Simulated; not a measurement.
`[AlH2][CH2]C(Cl)Cl` + `N[SiH2]F` → `N[SiH](F)[CH2][AlH2]` + `ClCCl`  (formal exchange of groups at a C–C bond)

Computed with an electronic-structure code on PBE0-D4/def2-TZVP structures; ΔE is electronic, products minus reactants. CCSD(T)/CBS adds triple-zeta CCSD(T) − MP2 to the extrapolated MP2 energy (def2 sets, frozen cores). This one scheme is used for every species. Functionals use def2-TZVPP. Each species was taken in one conformer, which may not be the lowest. Close contacts that the SMILES don't draw, and that count in the energies: Cl···Al 2.53 Å in `[AlH2][CH2]C(Cl)Cl`; Al···F 2.03 Å in `N[SiH](F)[CH2][AlH2]`.

```
             level  ΔE (kJ/mol)  difference from CCSD(T)/CBS
            PBE-D4        -51.1                          4.6
           PBE0-D4        -55.5                          0.2
           ωB97X-V        -57.4                         -1.7
           ωB97M-V        -59.0                         -3.3
            B2PLYP        -54.6                          1.1
               PBE        -52.3                          3.4
              PBE0        -56.5                         -0.8
     HF/def2-TZVPP        -57.8                         -2.1
SCS-MP2/def2-TZVPP        -51.1                          4.6
     MP2/CBS(def2)        -53.5                          2.2
       CCSD(T)/CBS        -55.7                            0
```

Largest T1 diagnostic among the species: 0.011.

From PBE to PBE0 (25 % exact exchange), in def2-TZVPP and without D4, ΔE moves by −4.2 kJ/mol. In def2-TZVPP, CCSD(T) changes the Hartree–Fock value by +4.3 kJ/mol (the triples alone add +2.7 kJ/mol) and MP2 changes it by +6.5 kJ/mol.

CCSD(T)/CBS has its own doubt, a few kJ/mol and more with outer-core shells, so smaller differences from it don't rank the levels.

Wall-clock times of runs on species here (5 to 12 atoms): PBE-D4/def2-TZVPP single point (4 runs), 1.1 to 3 s each; wB97X-V/def2-TZVPP single point (4 runs), 3.1 to 10 s each; PBE0-D4/def2-TZVP relaxation (4 runs), 8.5 to 40 s each; CCSD(T)/def2-TZVPP single point (4 runs), 3.8 s to 2.5 min each. They ran on 2 to 4 threads of various AMD EPYC and Arm Neoverse processors (where recorded). Some hosts were shared with other jobs. The program was a development build.
